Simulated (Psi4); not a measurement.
Input for Psi4:
```
memory 2 GB

molecule {
0 1
  Si    0.00085030    0.00527408    0.92381323
  Cl    1.01602194    1.21319412   -0.38826774
  Cl   -1.01672219   -1.21753748   -0.37251962
}

set basis 3-21g

energy('svwn')
print_variables()
```

Task: Predict the nuclear repulsion energy from SVWN/3-21G in Psi4.

Result: 171.0085 Eh

Task: Estimate the dipole moment that SVWN/3-21G returns for this input.

Result: 1.30 D

Task: Estimate the number of basis functions that SVWN/3-21G returns for this input.

Result: 39

Task: Give the total energy at the level SVWN/3-21G.

Result: -1200.8288 Eh
